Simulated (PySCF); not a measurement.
Match each property card to its molecule.

Structures:
1. `C=C[C@@H]1CO[C+]([C@H](C)F)O1`
2. `FC(F)O[C@@H]1CCOBO1`
3. `[O]=[Os](=[O])(=[O])=[O]`
4. `C=Nc1ccccn1`
5. `C#[C][AlH2-][NH3+]`

Card P (geometry PBE0-D3(BJ)/def2-SVP):
- Rotational constants A, B, C: 3.414, 0.698, 0.660 GHz
- Static isotropic polarisability (CAM-B3LYP/def2-SVPD): 71.5 au
- Isotropic shieldings of nuclei other than C and H, by class (GIAO PBE/pcSseg-1): 73 (1 B), 148 (1 O), 161 (1 O), 188 (1 O), 267 (1 F), 271 (1 F) ppm
- HOMO energy (CAM-B3LYP/def2-SVPD): -10.46 eV
- Vertical ionisation energy (ΔSCF CAM-B3LYP/def2-SVPD): 11.28 eV

Card Q (geometry PBE0-D3(BJ)/def2-SVP):
* Rotational constants A, B, C: 5.418, 1.719, 1.308 GHz
* Static isotropic polarisability (PBE0/def2-SVPD): 86.0 au
* HOMO energy (PBE0/def2-SVPD): -7.24 eV
* Point group: C1
* Dipole moment (PBE0/def2-SVPD): 1.49 D

Card R (geometry PBE0-D3(BJ)/def2-SVP):
* Rotational constants A, B, C: 3.154, 0.727, 0.641 GHz
* Static isotropic polarisability (B3LYP/def2-SVPD): 87.3 au
* 13C chemical shifts (computed TMS as zero) by class (GIAO HF/pcSseg-1): 205.1 (1 C), 151.8 (1 C), 127.3 (1 C), 87.8 (1 C), 76.3 (1 C), 71.9 (1 C), 17.3 (1 C) ppm
* Vertical ionisation energy (ΔSCF B3LYP/def2-SVPD): 14.61 eV
* Isotropic shieldings of nuclei other than C and H, by class (GIAO HF/pcSseg-1): 90 (1 O), 108 (1 O), 426 (1 F) ppm
* Lowest triplet excitation (Tamm–Dancoff) (TDA B3LYP/def2-SVPD): 4.20 eV
* Strongest line among the 10 lowest singlet transitions (TDDFT B3LYP/def2-SVPD): S5 at 6.74 eV (184 nm, f = 0.165)

Card S (geometry PBE0-D3(BJ)/def2-SVP):
- Rotational constants A, B, C: 10.172, 3.244, 2.591 GHz
- Static isotropic polarisability (PBE0/def2-SVPD): 63.6 au
- Vertical ionisation energy (ΔSCF PBE0/def2-SVPD): 9.22 eV
- Dipole moment (PBE0/def2-SVPD): 5.31 D
- Strongest line among the 10 lowest singlet transitions (TDDFT PBE0/def2-SVPD): S10 at 7.45 eV (166 nm, f = 0.274)

Card T (geometry PBE0-D3(BJ)/def2-SVP):
* Rotational constants A, B, C: 4.137, 4.137, 4.133 GHz
* Static isotropic polarisability (PBE0/def2-SVPD): 48.1 au
* Dipole moment (PBE0/def2-SVPD): 0.00 D
* Lowest singlet excitation (TDDFT PBE0/def2-SVPD): 4.25 eV (291 nm, f = 0.000 summed over 3 states within 0.01 eV)
* Point group: Td

Species are written as SMILES; each is one conformer at its optimised geometry, gas phase (atoms past krypton carry core potentials, spin–orbit coupling is left out). Electronic properties by PySCF. NMR classes are plain means over equivalent atoms (diastereotopic ones count apart unless rotation or inversion swaps them), as if these changed places fast.

Task: Which card belongs to which structure?

Result: P = 2, Q = 4, R = 1, S = 5, T = 3. What ties each card to its structure:
- 1 (card R), [C7H10FO2]+, monoisotopic mass 145.1 u, 10 heavy atoms: 7 C in 7 classes; the least shielded carbon (205.1 ppm) is a carbon bonded to C and 2 O; an asymmetric top with C = 0.641 GHz, the lowest such constant on the cards; polarisability 87.3 au for 76 electrons.
- 2 (card P), C4H7BF2O3, monoisotopic mass 152.0 u, 10 heavy atoms: an asymmetric top with C = 0.660 GHz; polarisability 71.5 au for 78 electrons.
- 3 (card T), OsO4, monoisotopic mass 255.9 u, 5 heavy atoms: point group Td; a spherical top (constants that symmetry makes equal differ by optimisation noise) with C = 4.133 GHz, the highest such constant on the cards; polarisability 48.1 au for 108 electrons; a dipole under 0.05 D.
- 4 (card Q), C6H6N2, monoisotopic mass 106.1 u, 8 heavy atoms: an asymmetric top with C = 1.308 GHz; polarisability 86.0 au for 56 electrons; dipole 1.49 D.
- 5 (card S), C2H6AlN, monoisotopic mass 71.0 u, 4 heavy atoms: an asymmetric top with C = 2.591 GHz; polarisability 63.6 au for 38 electrons; dipole 5.31 D.

Wall times: HF/pcSseg-1 NMR shielding (20 atoms), 22 s; TDDFT PBE0/def2-SVPD (3 runs, 5 to 14 atoms), 11 s to 3.7 min each; PBE0-D3(BJ)/def2-SVP geometry optimisation (5 runs, 5 to 20 atoms), 19 s to 5.1 min each; PBE/pcSseg-1 NMR shielding (17 atoms), 80 s; TDDFT B3LYP/def2-SVPD (20 atoms), 4.8 min; TDDFT CAM-B3LYP/def2-SVPD (17 atoms), 17 min. They ran on one thread of Arm Neoverse N1 (where recorded). This isn't a like-for-like benchmark. Some hosts were shared with other jobs, which can slow a run.
